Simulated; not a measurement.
Isolated molecules relaxed with PBE0-D4/def2-TZVP; ΔE leaves out vibrations. CCSD(T)/CBS is the MP2 limit (def2-TZVPP, def2-QZVPP) plus CCSD(T) − MP2 in def2-TZVPP, frozen cores. DFT in def2-TZVPP. B3LYP here is the variant with VWN-RPA as its local correlation; programs differ in this. For Se outer-core shells are correlated without core-valence functions, which leaves a few kJ/mol of doubt a bond. Scalar relativity is left out up to krypton. One conformer a species, not always the lowest.

`F[SiH2][SiH]1C[SiH2]1` + `OC[SeH]` → `F[SiH2]OC[SeH]` + `C1[SiH2][SiH2]1`  (cleavage of the Si–Si bond)

CCSD(T)/CBS gives -104.3 kJ/mol.

(1) Another level gave -78.7 kJ/mol. Which?
A. B3LYP-D4/def2-TZVPP
B. PBE-D4/def2-TZVPP
C. MP2/def2-TZVPP
D. PBE0-D4/def2-TZVPP

Largest T1 diagnostic among the species: 0.013.

Results:

(1) B. PBE-D4 -78.7, PBE0-D4 -86.9, B3LYP-D4 -103.4, MP2/def2-TZVPP -110.9 kJ/mol.

From PBE to PBE0 (25 % exact exchange), in def2-TZVPP and without D4, ΔE moves by −8.6 kJ/mol. In def2-TZVPP, CCSD(T) changes the Hartree–Fock value by +19.9 kJ/mol (the triples alone add +3.4 kJ/mol) and MP2 changes it by +14.0 kJ/mol.

CCSD(T)/CBS has its own doubt, a few kJ/mol and more with outer-core shells, so smaller differences from it don't rank the levels.

Wall times of runs on species here (7 to 12 atoms): PBE-D4/def2-TZVPP single point (4 runs), 1.8 to 2.8 s each; CCSD(T)/def2-TZVPP single point (4 runs), 31 s to 2.7 min each. They ran on 2 to 4 threads of various AMD EPYC, Arm Neoverse and Intel Xeon processors. The hosts were shared, and the program was a development build.
